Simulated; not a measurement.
All-electron atom: the cerium ion Ce+ in [Xe] 4f1 5d2.

Calculated with a radial shooting solver on a logarithmic mesh with Libxc functionals: scalar-relativistic Kohn-Sham, PBEsol, spin-polarised, spherical densities, finite nucleus; open shells are filled with parallel spins first (spin-orbit coupling, left out, can overturn this in heavy ions); Fermi nuclear charge, rms radius 4.8771 fm.

Energy parts (hartree):
| part | energy |
|---|---|
| total | -8856.4832 |
| kinetic | 9385.4360 |
| electron-nucleus | -21448.0442 |
| Hartree | 3411.9418 |
| exchange-correlation | -205.8168 |

Orbitals (lengths in bohr, moments of r in powers of bohr; <r^-3> diverges for s and p1/2):
| orbital | occ. | eigenvalue (hartree) | <r^-3> |
|---|---|---|---|
| 1s down | 1 | -1479.229 | - |
| 1s up | 1 | -1479.229 | - |
| 2s up | 1 | -236.9766 | - |
| 2s down | 1 | -236.9745 | - |
| 2p up | 3 | -212.2974 | 7967 |
| 2p down | 3 | -212.2958 | 7968 |
| 3s up | 1 | -51.13276 | - |
| 3s down | 1 | -51.12255 | - |
| 3p up | 3 | -43.28263 | 1594 |
| 3p down | 3 | -43.27236 | 1595 |
| 3d up | 5 | -32.11793 | 218.5 |
| 3d down | 5 | -32.10913 | 218.6 |
| 4s up | 1 | -10.46069 | - |
| 4s down | 1 | -10.43140 | - |
| 4p up | 3 | -7.89716 | 344.3 |
| 4p down | 3 | -7.86776 | 344.3 |
| 4d up | 5 | -4.20676 | 38.76 |
| 4d down | 5 | -4.17688 | 38.76 |
| 5s up | 1 | -1.64776 | - |
| 5s down | 1 | -1.60916 | - |
| 5p up | 3 | -1.01586 | 49.10 |
| 5p down | 3 | -0.97237 | 49.91 |
| 4f up | 1 | -0.35228 | 4.195 |
| 4f down | 0 | -0.31790 | 4.245 |
| 6s up | 0 | -0.29187 | - |
| 5d up | 2 | -0.28297 | 2.501 |
| 5d down | 0 | -0.23187 | 2.518 |
| 6p up | 0 | -0.18171 | 5.168 |

The highest occupied level is 5d up at -7.700 eV. The configuration is held as typed, so some empty levels lie below it. Spin moment in Bohr magnetons: 3. The spin density at the nucleus is -3.004 e/bohr^3 (1s 0.000, 2s -0.232, 3s -1.291, 4s 0.022, 5s -1.503). The density falls to 0.001 e/bohr^3 at r = 4.35 bohr. The electron density at the nucleus is 3.971e+05 e/bohr^3 (large components only). Summed over all electrons, <r^2> = 58.65 bohr^2, which gives a Langevin (diamagnetic) susceptibility term of -46.5 x 10^-6 cm^3/mol. For comparison, the ionisation energy in NIST's Atomic Spectra Database is 10.96 eV (semi-empirical). In exact Kohn-Sham theory the highest level is minus the ionisation energy, but local and semilocal functionals leave it too shallow, through self-interaction and a potential that decays too fast; potentials with the right tail come closer.

Run time: the calculation behind this took 0.24 s on one thread (processor not recorded).
